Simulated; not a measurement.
All-electron atom: Tb3+ in [Kr] 4d10 4f8 5s2 5p5.75 6s0.25 (fractional occupations, a model configuration).

Method: Dirac Kohn-Sham, AM05, spin-unpolarised, spherical densities, finite nucleus; open shells are shared between the two j in proportion to 2j + 1; Fermi nuclear charge, rms radius 5.06 fm; computed with a radial shooting solver on a logarithmic mesh with Libxc functionals.

Energy parts (eV):
| part | energy |
|---|---|
| total | -318608.40 |
| kinetic | 348329.25 |
| electron-nucleus | -782435.54 |
| Hartree | 122263.26 |
| exchange-correlation | -6765.37 |

Orbitals (lengths in bohr, moments of r in powers of bohr; <r^-3> diverges for s and p1/2; r(max) is where P^2 peaks):
orbital     occ.  eigenvalue (eV)   r(max)  <r^-3>  small-component weight
1s1/2          2        -51783.80  0.01365       -                5.87e-02
2s1/2          2        -8609.505  0.07773       -                1.30e-02
2p1/2          2        -8185.804  0.05861       -                1.31e-02
2p3/2          4        -7440.310  0.06453   10430                1.21e-02
3s1/2          2        -1935.973   0.2202       -                4.13e-03
3p1/2          2        -1751.397   0.2074       -                4.08e-03
3p3/2          4        -1597.549   0.2199    2227                3.80e-03
3d3/2          4        -1278.685   0.1743   375.7                3.69e-03
3d5/2          6        -1245.090   0.1778   332.7                3.61e-03
4s1/2          2        -410.2005   0.5051       -                1.32e-03
4p1/2          2        -337.8483   0.5086       -                1.25e-03
4p3/2          4        -303.3476   0.5354   499.9                1.15e-03
4d3/2          4        -183.9653   0.5414   71.82                9.77e-04
4d5/2          6        -177.7098   0.5501   62.63                9.50e-04
4f5/2    3.42857         -36.2127   0.5469   9.136                5.76e-04
4f7/2    4.57143         -35.3559   0.5519   8.797                5.66e-04
5s1/2          2         -77.7571    1.169       -                2.88e-04
5p1/2    1.91667         -57.4379    1.268       -                2.34e-04
5p3/2    3.83333         -52.5009    1.344   70.90                2.09e-04
5d3/2          0         -25.8787    1.736   5.714                1.10e-04
5d5/2          0         -25.3900    1.768   4.957                1.07e-04
6s1/2       0.25         -23.2089    2.820       -                6.15e-05
6p1/2          0         -18.3227    3.253       -                4.78e-05
6p3/2          0         -17.4781    3.417   12.40                4.45e-05

The highest occupied level is 6s1/2 at -23.209 eV. The configuration is held as typed, so some empty levels lie below it. The electron density at the nucleus is 6.848e+05 e/bohr^3. The density falls to 0.001 e/bohr^3 at r = 3.45 bohr. Summed over all electrons, <r^2> = 36.41 bohr^2, which gives a Langevin (diamagnetic) susceptibility term of -28.8 x 10^-6 cm^3/mol.

Time and hardware: the run behind this took 0.24 s of wall time on one thread of Arm Neoverse N1. The host was shared with other jobs, which can slow a run.
